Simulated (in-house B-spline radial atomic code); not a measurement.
Configurations of the neptunium ion Np⁵⁺, with energies counted from [Rn] 5f2. Method: Dirac-Hartree-Fock, average of configuration, Fermi nucleus of rms radius 5.74355 fm. Calculated with a radial B-spline atomic code at the basis-set limit. Energies include first-order Breit, QED and recoil terms.

Occupations are held fixed; configurations that lie above the ionisation limit could autoionise.

```json
{"configuration": "[Rn] 5f1 6d1", "E - E(ref) (eV)": "12.273", "highest orbital": "6d5/2", "its <r> (bohr)": "2.153"}
{"configuration": "[Rn] 5f1 7g1", "E - E(ref) (eV)": "52.517", "highest orbital": "7g7/2", "its <r> (bohr)": "10.05"}
{"configuration": "[Xe] 4f14 5d10 5f2 6s2 6p5 8d1", "E - E(ref) (eV)": "62.302", "highest orbital": "8d5/2", "its <r> (bohr)": "6.736"}
{"configuration": "[Xe] 4f14 5d10 5f2 6s2 6p5 9g1", "E - E(ref) (eV)": "73.403", "highest orbital": "9g7/2", "its <r> (bohr)": "17.9"}
{"configuration": "[Xe] 4f14 5d9 5f2 6s2 6p6 9s1", "E - E(ref) (eV)": "154.92", "highest orbital": "9s1/2", "its <r> (bohr)": "7.258"}
{"configuration": "[Xe] 4f14 5d9 5f2 6s2 6p6 6g1", "E - E(ref) (eV)": "157.93", "highest orbital": "6g7/2", "its <r> (bohr)": "6.904"}
{"configuration": "[Xe] 4f14 5d9 5f2 6s2 6p6 10s1", "E - E(ref) (eV)": "159.89", "highest orbital": "10s1/2", "its <r> (bohr)": "10.21"}
```

Q: Order these further configurations by energy, lowest first.
A. [Xe] 4f14 5d9 5f2 6s2 6p6 10g1
B. [Xe] 4f14 5d10 5f2 6s2 6p5 7s1
C. [Rn] 5f1 9d1
D. [Xe] 4f14 5d9 5f2 6s2 6p6 9p1
E. [Xe] 4f14 5d10 5f2 6s2 6p5 6g1

A: B (35.016 eV), C (50.576 eV), E (65.633 eV), D (156.94 eV), A (166.91 eV).

Q: How far above the reference does [Rn] 5f1 6g1 lie?

A: 48.821 eV; its least bound orbital is 6g7/2 with <r> = 6.923 bohr.

Q: How far above the reference does [Xe] 4f14 5d10 5f2 6s2 6p5 9d1 lie?

A: 67.419 eV; its least bound orbital is 9d5/2 with <r> = 9.686 bohr.

Q: How far above the reference does [Xe] 4f14 5d10 5f2 6s2 6p5 7d1 lie?

A: 52.897 eV; its least bound orbital is 7d5/2 with <r> = 4.275 bohr.

Time and hardware: 16 timed runs behind this took 1.1 to 3.1 s of wall time each (median 1.3 s), on one thread (processor not recorded).
